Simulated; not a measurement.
Program: an electronic-structure code. Geometries: PBE0-D4/def2-TZVP. ΔE: electronic, gas phase. CBS: MP2 limit from def2 TZ/QZ plus the TZ coupled-cluster correction, frozen cores. This one scheme is used for every species. Functionals use def2-TZVPP. B3LYP here is the variant with VWN-RPA as its local correlation; programs differ in this. One conformer a species, not always the lowest.

Reaction (redistribution): `N[SiH](F)[SiH2]O` + `CN[SiH](N)O` → `N[Si@H](O)N[Si@@H](N)F` + `C[SiH2]O`

| level | ΔE (kJ/mol) |
| --- | --- |
| ωB97X-V | -187.1 |
| r2SCAN | -194.2 |
| B3LYP | -183.0 |
| CCSD/def2-TZVPP | -196.8 |

**Question.** What does CCSD(T)/CBS give? (An estimate is asked.)

**Answer.** The calculation gave: -197.0 kJ/mol. The listed levels differ from it by 9.9, 2.8, 14.0, 0.2 kJ/mol.

Largest T1 diagnostic among the species: 0.012.

From PBE to PBE0 (25 % exact exchange), in def2-TZVPP and without D4, ΔE moves by −9.7 kJ/mol. In def2-TZVPP, CCSD(T) changes the Hartree–Fock value by −3.2 kJ/mol (the triples alone add −0.8 kJ/mol) and MP2 changes it by −13.5 kJ/mol.

CCSD(T)/CBS has its own doubt, a few kJ/mol and more with outer-core shells, so smaller differences from it don't rank the levels.

Wall times of runs on species here: PBE0-D4/def2-TZVP vibrational analysis (2 runs), 2.1 to 2.5 min each. They ran on 2 to 4 threads (processor not recorded). Development build of the program.
